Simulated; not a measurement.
Fl, configuration [Rn] 5f14 6d10 7s2 7p1 6f1 (a chosen configuration; the ground configuration is not known). All-electron calculation, scalar-relativistic Kohn-Sham, PBE, spin-unpolarised, spherical densities, point nucleus. Program: a radial shooting solver on a logarithmic mesh with Libxc functionals.

Normalised radial functions P(r) = r R(r), r in bohr:

r,6p,7p
0.002817,0.0317,0.0093
0.00407,0.0531,0.0156
0.005927,0.0873,0.0257
0.008564,0.1354,0.0398
0.01237,0.1939,0.0571
0.01802,0.2434,0.0716
0.02604,0.2332,0.0686
0.03792,0.0971,0.0284
0.05479,-0.1576,-0.0465
0.07917,-0.3351,-0.0985
0.1153,-0.1078,-0.0309
0.1666,0.3793,0.1121
0.2407,0.2887,0.0818
0.3506,-0.4895,-0.1469
0.5065,-0.4403,-0.1126
0.7377,0.6840,0.2203
1.066,1.1493,0.2265
1.54,0.6550,-0.2008
2.243,0.1626,-0.5829
3.241,0.0171,-0.5914
4.72,0.0005,-0.3389
6.819,0.0000,-0.1074
9.853,0.0000,-0.0161
14.35,0.0000,-0.0008
20.73,0.0000,0.0000
29.96,0.0000,0.0000
43.63,0.0000,0.0000

6p: eigenvalue -82.864 eV, 4 radial nodes at r = 0.0442, 0.125, 0.279, 0.595 bohr, <r> = 1.11 bohr, 90 % of the charge inside 1.57 bohr. 7p: eigenvalue -7.423 eV, 5 radial nodes at r = 0.0442, 0.125, 0.277, 0.579, 1.32 bohr, <r> = 3.23 bohr, 90 % of the charge inside 4.79 bohr.

Timing: the run behind this took 0.35 s (wall time) on one thread (processor not recorded).
